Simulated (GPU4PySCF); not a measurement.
Al2(mu-OH)2(OMe)4 (C4H14Al2O6), SMILES [O](C)[Al]([O]C)[OH].C[O][Al]([O]C)[OH] (of the two monomers; the molecule is their bridged dimer), neutral, multiplicity 1.

Geometry: PBE-D3(BJ)/def2-TZVP. The isomer is the one that the SMILES or the coordinates give; other isomers of the formula were not compared. Other conformers were not sampled.

All values below come from GPU4PySCF with PBE-D3(BJ)/def2-TZVP.

Frequencies are harmonic and unscaled.

```tsv
mode	ν (cm⁻¹)	IR (km/mol)	moving atoms (share of kinetic energy)
1	21	1.2	C 52 %, O 26 %, H 20 %
2	37	1.7	C 60 %, H 29 %, O 10 %
3	45	2.5	C 47 %, H 32 %, O 14 %
4	47	0.0	C 39 %, O 28 %, H 26 %
5	54	0.0	H 93 %
6	55	0.7	H 95 %
7	60	0.0	C 41 %, H 30 %, O 26 %
8	71	1.1	H 87 %, C 10 %
9	71	0.0	H 90 %
10	75	5.9	C 45 %, H 38 %, O 10 %
11	76	0.0	O 36 %, H 31 %, C 30 %
12	98	0.0	C 34 %, O 31 %, H 22 %, Al 14 %
13	112	0.1	O 86 %, H 9 %
14	143	7.2	O 53 %, C 27 %, H 19 %
15	165	0.0	O 58 %, H 26 %, C 13 %
16	176	0.0	O 65 %, C 19 %, H 11 %
17	199	62.1	O 77 %, Al 16 %
18	222	0.0	O 61 %, Al 22 %, H 11 %
19	250	0.0	Al 50 %, O 45 %
20	257	49.6	H 52 %, O 34 %
21	284	84.6	O 57 %, H 23 %, Al 13 %
22	349	0.0	O 57 %, Al 18 %, H 17 %
23	371	191.6	O 62 %, H 28 %
24	410	0.0	H 41 %, O 39 %, Al 14 %
25	488	0.0	O 67 %, Al 25 %, H 9 %
26	521	28.4	O 74 %, H 12 %, C 11 %
27	604	111.2	O 47 %, Al 46 %
28	607	0.0	O 68 %, H 22 %
29	663	222.0	Al 47 %, O 27 %, H 15 %, C 11 %
30	714	0.0	Al 52 %, O 30 %, C 11 %
31	743	0.0	Al 43 %, O 23 %, C 18 %, H 15 %
32	773	208.7	Al 55 %, O 20 %, C 19 %
33	854	0.0	H 75 %, O 13 %, Al 10 %
34	858	473.1	H 78 %, O 18 %
35	1117	0.0	O 36 %, C 33 %, H 29 %
36	1118	319.3	O 36 %, C 33 %, H 29 %
37	1124	439.7	O 34 %, H 32 %, C 32 %
38	1130	0.0	H 40 %, C 29 %, O 29 %
39	1145	0.0	H 77 %, C 18 %
40	1146	0.6	H 77 %, C 18 %
41	1147	0.0	H 77 %, C 18 %
42	1147	3.8	H 77 %, C 18 %
43	1171	161.5	H 49 %, O 27 %, C 24 %
44	1176	0.0	H 48 %, O 27 %, C 23 %
45	1177	0.0	H 38 %, O 34 %, C 26 %
46	1177	367.3	H 46 %, O 28 %, C 23 %
47	1437	8.7	H 89 %, C 9 %
48	1437	0.0	H 89 %, C 9 %
49	1440	5.8	H 89 %, C 9 %
50	1440	0.0	H 89 %, C 9 %
51	1445	0.0	H 96 %
52	1445	2.3	H 96 %
53	1448	0.0	H 96 %
54	1448	1.8	H 96 %
55	1453	5.5	H 96 %
56	1453	0.0	H 96 %
57	1458	0.0	H 96 %
58	1458	9.3	H 96 %
59	2903	0.0	H 97 %
60	2903	176.1	H 97 %
61	2915	215.5	H 98 %
62	2916	0.0	H 98 %
63	2961	134.7	H 91 %, C 9 %
64	2961	0.0	H 91 %, C 9 %
65	2970	0.0	H 90 %, C 10 %
66	2970	87.0	H 90 %, C 10 %
67	2974	0.0	H 91 %, C 9 %
68	2974	91.9	H 91 %, C 9 %
69	2979	0.1	H 91 %, C 9 %
70	2979	96.9	H 91 %, C 9 %
71	3791	0.0	H 94 %
72	3793	181.3	H 94 %
```
